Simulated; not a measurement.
Dibenziodolium mesylate, `CS(=O)(=O)[O-].c1ccc2c(c1)[I+]c1ccccc1-2`, 29 atoms. Hardware: 2 threads of AMD EPYC 7R13 on a shared host and a share (18 GiB) of an NVIDIA H100 80GB HBM3.

In the def2 sets I takes a core potential; there is no spin–orbit coupling. Single mean-field runs in def2-TZVP are fitted with def2-universal-jkfit.

Task: How many basis functions does each of these runs have, and roughly what does it cost? LC-ωPBE (ω = 0.30 bohr⁻¹)/def2-SVP, charge 0 singlet, energy, from earlier orbitals; LC-ωPBE (ω = 0.15 bohr⁻¹)/def2-SVP, charge 1 doublet at the geometry of the charge 0 singlet, energy, from earlier orbitals; PBE-D4/def2-TZVP, charge 0 triplet at the geometry of the charge 0 singlet, energy, from earlier orbitals; PBE-D4/def2-SVP, charge -1 doublet, relaxation, 23 steps; PBE-D4/def2-SVP, charge 0 singlet, relaxation, 26 steps; LC-ωPBE (ω = 0.30 bohr⁻¹)/def2-SVP, charge -1 doublet at the geometry of the charge 0 singlet, energy, from earlier orbitals; BHLYP-D4/def2-TZVP, charge 1 doublet at the geometry of the charge 0 singlet, energy, from earlier orbitals; LC-ωPBE (ω = 0.10 bohr⁻¹)/def2-SVP, charge -1 doublet at the geometry of the charge 0 singlet, energy, from earlier orbitals; B3LYP-D4/def2-TZVP, charge 0 singlet, energy, from earlier orbitals; LC-ωPBE (ω = 0.30 bohr⁻¹)/def2-SVP, charge 1 doublet at the geometry of the charge 0 singlet, energy, from earlier orbitals; LC-ωPBE (ω = 0.10 bohr⁻¹)/def2-SVP, charge 1 doublet at the geometry of the charge 0 singlet, energy, from earlier orbitals; BHLYP-D4/def2-TZVP, charge -1 doublet at the geometry of the charge 0 singlet, energy, from earlier orbitals.

Result: Other jobs shared the machine, so times can vary by a factor of up to 3. A dash marks memory too small to be measured apart from the calling script's.

```
                                                                                                                         run  functions  fitting or Cholesky vectors  wall time  peak host memory (GiB)
                                                         B3LYP-D4/def2-TZVP, charge 0 singlet, energy, from earlier orbitals        649                         1750      4.5 s                       –
                                         LC-ωPBE (ω = 0.30 bohr⁻¹)/def2-SVP, charge 0 singlet, energy, from earlier orbitals        323                         3642      6.5 s                       –
                 BHLYP-D4/def2-TZVP, charge 1 doublet at the geometry of the charge 0 singlet, energy, from earlier orbitals        649                         1750      8.5 s                     1.1
 LC-ωPBE (ω = 0.15 bohr⁻¹)/def2-SVP, charge 1 doublet at the geometry of the charge 0 singlet, energy, from earlier orbitals        323                         3642       13 s                       –
                BHLYP-D4/def2-TZVP, charge -1 doublet at the geometry of the charge 0 singlet, energy, from earlier orbitals        649                         1750       16 s                     1.1
LC-ωPBE (ω = 0.10 bohr⁻¹)/def2-SVP, charge -1 doublet at the geometry of the charge 0 singlet, energy, from earlier orbitals        323                         3642       16 s                     1.1
                   PBE-D4/def2-TZVP, charge 0 triplet at the geometry of the charge 0 singlet, energy, from earlier orbitals        649                         1750       16 s                     1.2
 LC-ωPBE (ω = 0.30 bohr⁻¹)/def2-SVP, charge 1 doublet at the geometry of the charge 0 singlet, energy, from earlier orbitals        323                         3642       17 s                       –
 LC-ωPBE (ω = 0.10 bohr⁻¹)/def2-SVP, charge 1 doublet at the geometry of the charge 0 singlet, energy, from earlier orbitals        323                         3642       18 s                     1.1
LC-ωPBE (ω = 0.30 bohr⁻¹)/def2-SVP, charge -1 doublet at the geometry of the charge 0 singlet, energy, from earlier orbitals        323                         3642       18 s                       –
                                                                    PBE-D4/def2-SVP, charge -1 doublet, relaxation, 23 steps        323                         3642    1.7 min                       –
                                                                     PBE-D4/def2-SVP, charge 0 singlet, relaxation, 26 steps        323                         3642    2.2 min                       –
```
